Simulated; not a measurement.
Reactions of `[CH3][In]([F])[Cl]`.

Calculated with an electronic-structure code (gas phase, PBE0-D4/def2-TZVP geometries, no zero-point term in ΔE). CCSD(T)/CBS adds triple-zeta CCSD(T) − MP2 to the extrapolated MP2 energy (def2 sets, frozen cores). This one scheme is used for every species. Functionals use def2-TZVPP. def2 core potentials past Kr. For In outer-core shells are correlated without core-valence functions, which leaves a few kJ/mol of doubt a bond. Each species was taken in one conformer, which may not be the lowest.

| reaction | B2PLYP (kcal/mol) | r2SCAN-D4 (kcal/mol) |
| --- | --- | --- |
| `[CH3][In]([F])[Cl]` + `BC=C` → `C=[CH][In]([F])[Cl]` + `BC` | 6.2 | 5.7 |
| `[CH3][In]([F])[Cl]` + `CC(C)(C)O` → `CC(C)(C)[O][In]([F])[Cl]` + CH₄ | -6.0 | -7.2 |
| `[CH3][In]([F])[Cl]` + `C=CC(O)F` → `[CH3][In]([OH])[F]` + `C=CC(F)Cl` | 25.3 | 25.8 |
| `[CH3][In]([F])[Cl]` + `CCO` → `CC[O][In]([CH3])[Cl]` + H–F | 8.5 | 8.3 |

Problem. Give the CCSD(T)/CBS values in the same order. (Estimate.)

Solution. The program gave: 5.7, -7.8, 24.3, 5.3 kcal/mol.

Largest T1 diagnostic: 0.016, for `[CH3][In]([OH])[F]`.

Wall times of runs on species here: PBE0-D4/def2-TZVP vibrational analysis (9 runs), 1.2 s to 2.5 min each. They ran on 2 to 4 threads of AMD EPYC 7B13 (where recorded). Some shared hosts; development build.
